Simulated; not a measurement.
Pa+, 90 electrons, occupied as [Rn] 5f2 7s2 (the NIST ground configuration).

All-electron calculation, scalar-relativistic Kohn-Sham, r2SCAN, spin-polarised, spherical densities, finite nucleus; open shells are filled with parallel spins first (spin-orbit coupling, left out, can overturn this in heavy ions); meta-GGA in the generalised Kohn-Sham scheme; Fermi nuclear charge, rms radius 5.6995 fm. Program: a radial shooting solver on a logarithmic mesh with Libxc functionals.

Energy parts (eV):
part                       energy
total                  -739976.24
kinetic                 865374.97
electron-nucleus      -1868149.28
Hartree                 275390.21
exchange-correlation    -12592.14

Orbitals (lengths in bohr, moments of r in powers of bohr; r(max) is where P^2 peaks):
orbital  occ.  eigenvalue (eV)   <1/r>      <r^2>    r(max)
1s up       1        -113024.6   120.2  0.0002702  0.008288
1s down     1        -113024.6   120.2  0.0002702  0.008288
2s up       1        -21087.19   28.35   0.004040   0.04911
2s down     1        -21087.20   28.35   0.004040   0.04911
2p up       3        -17592.63   23.82   0.003592   0.04184
2p down     3        -17592.64   23.82   0.003592   0.04184
3s up       1        -5323.773   10.47    0.02584    0.1388
3s down     1        -5323.552   10.47    0.02584    0.1388
3p up       3        -4347.220   9.190    0.02761    0.1413
3p down     3        -4346.993   9.191    0.02761    0.1413
3d up       5        -3481.233   8.528    0.02300    0.1156
3d down     5        -3481.064   8.528    0.02300    0.1156
4s up       1        -1360.356   4.558     0.1197    0.3096
4s down     1        -1360.244   4.558     0.1197    0.3096
4p up       3        -1039.989   4.027     0.1392    0.3301
4p down     3        -1039.911   4.027     0.1392    0.3301
4d up       5        -710.2064   3.635     0.1525    0.3335
4d down     5        -710.1139   3.635     0.1525    0.3335
4f up       7        -359.4691   3.285     0.1540    0.2914
4f down     7        -359.2799   3.285     0.1540    0.2915
5s up       1        -306.4073   2.033     0.5234    0.6477
5s down     1        -305.7473   2.036     0.5220    0.6471
5p up       3        -208.5035   1.759     0.6643    0.7183
5p down     3        -207.5381   1.763     0.6620    0.7175
5d up       5        -102.8417   1.454     0.9374    0.8150
5d down     5        -101.5274   1.458     0.9340    0.8137
5f up       2          -9.8434  0.8758      2.924     1.110
5f down     0          -8.3900  0.8639      3.126     1.109
6s up       1         -54.6741  0.8705      2.550     1.388
6s down     1         -53.3551  0.8647      2.581     1.391
6p up       3         -30.7803  0.7005      3.818     1.647
6p down     3         -29.7732  0.6935      3.889     1.653
7s up       1          -9.8800  0.3323      15.84     3.393
7s down     1          -9.6064  0.3251      16.52     3.456

The highest occupied level is 7s down at -9.606 eV. Summed over all electrons, <r^2> = 86.08 bohr^2, which gives a Langevin (diamagnetic) susceptibility term of -68.2 x 10^-6 cm^3/mol. The density falls to 0.001 e/bohr^3 at r = 5.07 bohr. The electron density at the nucleus is 6.296e+06 e/bohr^3 (large components only).

Cost: the run behind this took 0.41 s on one thread (processor not recorded).
